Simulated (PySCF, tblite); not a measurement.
Isomers of C6H10F2O2. Computed with GFN2-xTB (tblite): harmonic, unscaled wavenumbers at the GFN2-xTB geometry, gas phase. This tight-binding method is rough: wavenumbers can miss measured ones by several per cent, in bad cases by 10 to 20. One conformer each.

Electronic energies: PBE0/pcSseg-1 single points on the GFN2-xTB geometries (PySCF, gas phase).

```csv
SMILES,"electronic energy, lowest = 0 (kcal/mol)"
CC[C@@H](OC)[C@H](F)C(=O)F,0.0
CC[C@@H]1CO[C@@H](C(F)F)O1,0.3
C=C(OC(C)C)OC(F)F,6.4
CC[C@@]1(OC(F)F)O[C@H]1C,5.0
CC(C)[C@@H]1O[C@@H]1OC(F)F,9.3
CCC[C@@H]1O[C@H]1OC(F)F,10.4
```

How do GFN2-xTB zero-point energies change the relative energies?

```
                    SMILES  ZPE (kcal/mol)  of it from modes above 1550 cm⁻¹  electronic (kcal/mol)  with ZPE, lowest = 0 (kcal/mol)  lowest mode (cm⁻¹)  rings
CC[C@@H](OC)[C@H](F)C(=O)F            97.3                              45.4                    0.0                              0.0                  40      0
CC[C@@H]1CO[C@@H](C(F)F)O1            98.8                              42.5                    0.3                              1.8                  35      1
  CC[C@@]1(OC(F)F)O[C@H]1C            97.7                              43.1                    5.0                              5.5                  40      1
         C=C(OC(C)C)OC(F)F            96.8                              46.0                    6.4                              6.0                  33      0
CC(C)[C@@H]1O[C@@H]1OC(F)F            98.0                              43.0                    9.3                             10.0                  33      1
   CCC[C@@H]1O[C@H]1OC(F)F            98.3                              42.8                   10.4                             11.5                  34      1
```

The zero-point energies span 2.0 kcal/mol, from `C=C(OC(C)C)OC(F)F` to `CC[C@@H]1CO[C@@H](C(F)F)O1`. The order is unchanged.

And how do the electronic energies of GFN2-xTB itself compare?

`CC[C@@H](OC)[C@H](F)C(=O)F` 14.6; `CC[C@@H]1CO[C@@H](C(F)F)O1` 0.0; `CC[C@@]1(OC(F)F)O[C@H]1C` 5.1; `C=C(OC(C)C)OC(F)F` 10.3; `CC(C)[C@@H]1O[C@@H]1OC(F)F` 9.1; `CCC[C@@H]1O[C@H]1OC(F)F` 10.3 kcal/mol, lowest = 0. Against the energies above, taken from the same isomer `CC[C@@H](OC)[C@H](F)C(=O)F`, the largest difference is 14.9 kcal/mol.

What do entropy and thermal enthalpy add at 298.15 K and 1 bar (rigid rotor, harmonic oscillator, one conformer each)?

```csv
SMILES,point group,symmetry number,S (cal/(mol K)),H − H(0) (kcal/mol),ZPE + H − H(0) − TS (kcal/mol)
CC[C@@H](OC)[C@H](F)C(=O)F,C1,1,106.7,7.84,73.3
CC[C@@H]1CO[C@@H](C(F)F)O1,C1,1,101.8,7.02,75.4
CC[C@@]1(OC(F)F)O[C@H]1C,C1,1,105.3,7.57,73.9
C=C(OC(C)C)OC(F)F,C1,1,108.0,7.83,72.4
CC(C)[C@@H]1O[C@@H]1OC(F)F,C1,1,106.2,7.47,73.8
CCC[C@@H]1O[C@H]1OC(F)F,C1,1,105.9,7.37,74.1
```

Wall times with 20 atoms in the input, where recorded: PBE0/pcSseg-1 NMR shielding in PySCF (6 runs), 38 s to 2.9 min each. They ran on one thread of Arm Neoverse V1 or Arm Neoverse V2 (where recorded). Each time covers all that its run computed. Some hosts were shared, so the times are rough.
